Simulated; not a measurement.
Excited configurations of Hs IV: one electron is placed in a higher orbital outside [Rn] 5f14 6d4. The ground configuration is [Rn] 5f14 6d4 7s1. Method: scalar-relativistic Kohn-Sham, LDA (Slater exchange, Perdew-Wang correlation), spin-polarised, spherical densities, point nucleus; open shells are filled with parallel spins first (spin-orbit coupling, left out, can overturn this in heavy ions); computed with a radial shooting solver on a logarithmic mesh with Libxc functionals. Excitation = E - E(ground); binding = E(ion) - E, where the ion is the core of charge +4; n* = 4/sqrt(2 binding) in atomic units, and the quantum defect is n - n*.

outer orbital,excitation (eV),binding (eV),quantum defect,<r> (bohr)
6f,23.724,15.795,2.288,3.652
7p,12.185,27.335,4.178,3.007
7d,22.306,17.213,3.444,4.246
7f,29.485,10.034,2.342,6.877

The Delta-SCF ionisation energy is 39.519 eV (NIST Atomic Spectra Database: 37.7 eV, semi-empirical). Self-interaction in the functional shifts the binding energies and quantum defects, so they are the method's values and not measured ones. Open shells are spherical and high-spin; term and fine-structure splittings are not resolved. Spin-orbit splitting is averaged out at the scalar-relativistic level.

Time and hardware: 6 timed runs behind this took 0.39 to 0.43 s of wall time each (median 0.41 s), on one thread (processor not recorded).
